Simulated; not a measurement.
All-electron atom: Co II in [Ar] 3d8. Method: non-relativistic Kohn-Sham, PBE, spin-polarised, spherical densities, point nucleus; open shells are filled with parallel spins first; computed with a radial shooting solver on a logarithmic mesh with Libxc functionals.

Normalised radial functions P(r) = r R(r), r in bohr:

| r | 3s down | 3p up | 3d down |
|---|---|---|---|
| 0.005016 | 0.1380 | 0.0051 | 0.0000 |
| 0.006428 | 0.1700 | 0.0082 | 0.0000 |
| 0.008237 | 0.2069 | 0.0131 | 0.0001 |
| 0.01056 | 0.2479 | 0.0209 | 0.0002 |
| 0.01353 | 0.2910 | 0.0329 | 0.0004 |
| 0.01733 | 0.3321 | 0.0514 | 0.0008 |
| 0.02221 | 0.3645 | 0.0791 | 0.0016 |
| 0.02869 | 0.3781 | 0.1209 | 0.0032 |
| 0.03677 | 0.3583 | 0.1782 | 0.0063 |
| 0.04712 | 0.2903 | 0.2548 | 0.0122 |
| 0.06038 | 0.1612 | 0.3502 | 0.0230 |
| 0.07737 | -0.0322 | 0.4572 | 0.0423 |
| 0.09915 | -0.2716 | 0.5570 | 0.0753 |
| 0.1271 | -0.5070 | 0.6164 | 0.1290 |
| 0.1628 | -0.6548 | 0.5885 | 0.2107 |
| 0.2086 | -0.6175 | 0.4265 | 0.3255 |
| 0.2674 | -0.3313 | 0.1090 | 0.4712 |
| 0.3426 | 0.1731 | -0.3286 | 0.6332 |
| 0.4391 | 0.7432 | -0.7807 | 0.7836 |
| 0.5626 | 1.1567 | -1.1018 | 0.8864 |
| 0.721 | 1.2473 | -1.1788 | 0.9097 |
| 0.9239 | 1.0244 | -1.0104 | 0.8488 |
| 1.184 | 0.6545 | -0.7041 | 0.7270 |
| 1.517 | 0.3224 | -0.3964 | 0.5772 |
| 1.944 | 0.1185 | -0.1757 | 0.4256 |
| 2.491 | 0.0307 | -0.0585 | 0.2881 |
| 3.193 | 0.0051 | -0.0137 | 0.1743 |
| 4.091 | 0.0005 | -0.0020 | 0.0906 |

3s down: eigenvalue -101.74 eV, 2 radial nodes at r = 0.0746, 0.317 bohr, <r> = 0.788 bohr, 90 % of the charge inside 1.18 bohr. 3p up: eigenvalue -69.153 eV, 1 radial node at r = 0.286 bohr, <r> = 0.827 bohr, 90 % of the charge inside 1.28 bohr. 3d down: eigenvalue -11.319 eV, 0 radial nodes, <r> = 1.16 bohr, 90 % of the charge inside 2.11 bohr.

Time and hardware: the calculation behind this took 0.14 s (wall time) on one thread (processor not recorded).
